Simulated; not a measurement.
Results of a calculation; reference values are marked as such.
Fm38+, configuration [Kr] 4d10 4f14 5s2. Level of theory: scalar-relativistic Kohn-Sham, PBE, spin-unpolarised, spherical densities, point nucleus (a radial shooting solver on a logarithmic mesh with Libxc functionals).

Radial electron density D(r) = 4 pi r^2 rho(r):

| r (bohr) | D(r) (e/bohr) |
|---|---|
| 0.001298 | 47.57 |
| 0.00169 | 62.88 |
| 0.002218 | 81.69 |
| 0.002911 | 102.6 |
| 0.003821 | 123.3 |
| 0.005016 | 140.0 |
| 0.006584 | 148.6 |
| 0.008642 | 146.2 |
| 0.01134 | 135.7 |
| 0.01477 | 128.1 |
| 0.01939 | 137.4 |
| 0.02545 | 167.7 |
| 0.0334 | 197.2 |
| 0.04384 | 193.7 |
| 0.05755 | 164.4 |
| 0.07554 | 163.1 |
| 0.09915 | 191.9 |
| 0.1291 | 177.0 |
| 0.1695 | 128.5 |
| 0.2224 | 131.2 |
| 0.292 | 131.9 |
| 0.3832 | 75.79 |
| 0.503 | 25.36 |
| 0.6603 | 5.505 |
| 0.8667 | 0.5653 |
| 1.128 | 0.01760 |

D(r) has 4 maxima, at r = 0.00708, 0.0374, 0.107, 0.259 bohr, and minima at 0.0151, 0.0665, 0.190 bohr, inside which lie 1.82, 10.72, 30.62 electrons.

Time and hardware: the run behind this took 0.13 s of wall time on one thread (processor not recorded).
